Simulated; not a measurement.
Program: an electronic-structure code. Geometries: PBE0-D4/def2-TZVP. ΔE: electronic, gas phase. CBS: MP2 limit from def2 TZ/QZ plus the TZ coupled-cluster correction, frozen cores. One conformer a species, not always the lowest.

Reaction (formal exchange of groups at a B–Si bond): `N=CB[SiH3]` + `COCCOC=O` → `COCBC=N` + `O=COC[SiH3]`

`N=CB[SiH3]`:

Cartesian coordinates in Å:
```
N 1.151 2.039 -0.394
C 0.102 1.409 -0.032
B 0.332 0.034 0.659
Si -0.520 -1.667 -0.016
H 0.923 2.846 -0.980
H -0.907 1.749 -0.311
H 1.085 -0.026 1.585
H -1.486 -1.462 -1.130
H 0.555 -2.585 -0.487
H -1.236 -2.339 1.107
```

`COCCOC=O`:

Cartesian coordinates in Å:
```
C -1.479 -1.202 0.160
O -1.322 0.057 -0.448
C -0.718 1.017 0.369
C 0.769 0.815 0.570
O 1.453 0.928 -0.681
C 1.827 -0.204 -1.275
O 1.712 -1.312 -0.840
H -2.076 -1.810 -0.519
H -2.011 -1.113 1.117
H -0.519 -1.703 0.323
H -1.194 1.048 1.362
H -0.885 1.981 -0.118
H 0.996 -0.152 1.020
H 1.162 1.610 1.206
H 2.285 0.040 -2.245
```

`COCBC=N`:

Cartesian coordinates in Å:
```
C -2.279 -0.404 0.668
O -0.973 -0.449 0.166
C -0.253 0.732 0.415
B 1.201 0.716 -0.128
C 1.811 -0.508 -0.891
N 3.013 -0.431 -1.316
H -2.287 -0.262 1.759
H -2.760 -1.354 0.432
H -2.858 0.412 0.212
H -0.772 1.612 -0.014
H -0.215 0.953 1.500
H 1.882 1.683 0.044
H 1.203 -1.408 -1.051
H 3.289 -1.292 -1.797
```

`O=COC[SiH3]`:

Cartesian coordinates in Å:
```
O -1.632 1.508 0.509
C -1.455 0.550 1.203
O -0.825 -0.568 0.852
C -0.311 -0.616 -0.491
Si 1.487 -0.022 -0.571
H -1.795 0.456 2.245
H -0.383 -1.662 -0.795
H -0.944 -0.016 -1.149
H 1.593 1.361 -0.047
H 2.345 -0.925 0.237
H 1.921 -0.067 -1.992
```

```
      species  CCSD(T)/CBS(def2) energy (Eh)
 `N=CB[SiH3]`                     -410.16748
   `COCCOC=O`                     -382.51935
    `COCBC=N`                     -273.57919
`O=COC[SiH3]`                     -519.12020
```

Q: Work out ΔE.

A: ΔE = (-273.57919) + (-519.12020) − (-410.16748) − (-382.51935) = -0.01256 Eh = -33.0 kJ/mol.

Largest T1 diagnostic among the species: 0.015.

The D4 term adds +3.3 kJ/mol with B3LYP and +2.1 kJ/mol with PBE0; it sums over pairs of atoms, weighted by their polarisabilities, and B3LYP, whose exchange is more repulsive, gets the larger term.

B3LYP here is the variant with VWN-RPA as its local correlation; programs differ in this.

Wall times of runs on species here (10 to 15 atoms): PBE0-D4/def2-TZVP relaxation (4 runs), 9 s to 2.4 min each on 2 to 4 threads, plus one NVIDIA H100 GPU for one of the runs; PBE0-D4/def2-TZVP vibrational analysis, 4 min on 2 threads. They ran on various AMD EPYC, Arm Neoverse and Intel Xeon processors. The hosts and some GPUs were shared, so the times are rough. The program was a development build.
